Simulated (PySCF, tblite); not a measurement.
Isomers of C6H8NO (doublet state), one GFN2-xTB conformer each. Single-point energies are computed at B3LYP/pcH-1 (PySCF, gas phase, no added dispersion term), electronic only. GFN2-xTB treats the open shell by occupation alone, and not every SCF solution was tested for stability.

Problem. Rank them by B3LYP/pcH-1 energy, lowest first (kJ/mol).
A. `[CH2:1]=[C:2]=[CH:3][CH2:4][C:5](=[O:6])[N:7][CH3:8]` (doublet state) with C2–C3–C4–C5 97°, C3–C4–C5–O6 5°, C4–C5–N7–C8 -2°
B. `[CH3:1][C@H:2]1[C:3]=[C:4]([C:5]([NH2:6])=[O:7])[CH2:8]1` (doublet state) with C3–C4–C5–N6 -1°, C4–C5–N6–H -1° and 180°
C. `[CH3:1][C:2](=[O:3])[C:4]1[CH:5]=[CH:6][NH:7][CH2:8]1` (doublet state) with C1–C2–C4–C5 0°
D. `[CH3:1]/[N:2]=[CH:3]\[C:4]1=[CH:5][CH:6][CH2:7][O:8]1` (doublet state) with N2–C3–C4–C5 180°
E. `[CH:1]#[C:2][CH:3][C:4](=[O:5])[N:6]([CH3:7])[CH3:8]` (doublet state) with C2–C3–C4–O5 -153°, C3–C4–N6–C7 7°
F. `[O:1]=[C:2][NH:3][C@@H:4]1[CH2:5][C:6]12[CH2:7][CH2:8]2` (doublet state) with O1–C2–N3–C4 -1°, C2–N3–C4–C5 -140°
G. `[CH3:1][CH:2][C@@H:3]1[CH:4]=[C:5]1[NH:6][CH:7]=[O:8]` (doublet state) with C1–C2–C3–C4 -147°, C4–C5–N6–C7 3°, C5–N6–C7–O8 -1°

Solution. C (0.0), D (110.2), E (165.8), B (184.7), F (211.3), G (249.1), A (266.4).

As drawn, the lowest has an N–H bond, which the highest lacks. Neighbours under 21 kJ/mol apart (C#C[CH]C(=O)N(C)C and C[C@H]1[C]=C(C(N)=O)C1; C[CH][C@@H]1C=C1NC=O and C=C=CCC(=O)[N]C) can change places with a better method, another conformer or zero-point energy. GFN2-xTB itself gives, in the same order: 0.0, 62.4, 167.8, 231.9, 186.4, 280.4, 212.7. Both levels put the same isomer lowest; measured from each level's own lowest isomer, the values differ by up to 53.7 kJ/mol (C=C=CCC(=O)[N]C: 212.7 against 266.4).

Problem. What happens when harmonic zero-point energies from GFN2-xTB frequencies are added?

Solution. 
```
                SMILES  ZPE (kJ/mol)  electronic (kJ/mol)  with ZPE (kJ/mol)
      CC(=O)[C]1C=CNC1         330.4                  0.0                0.0
     C/N=C\C1=C[CH]CO1         329.2                110.2              109.0
     C#C[CH]C(=O)N(C)C         321.7                165.8              157.0
C[C@H]1[C]=C(C(N)=O)C1         330.4                184.7              184.7
  O=[C]N[C@@H]1CC12CC2         333.5                211.3              214.4
  C[CH][C@@H]1C=C1NC=O         320.0                249.1              238.7
       C=C=CCC(=O)[N]C         318.8                266.4              254.8
```

The zero-point energies span 14.7 kJ/mol. The order is unchanged.

Wall-clock times with 16 atoms in the input: PySCF (7 runs), 76 s to 3.2 min each. They ran on one thread of various AMD EPYC, Arm Neoverse and Intel Xeon processors. The times give a sense of scale. The hosts were shared, so the times are rough.
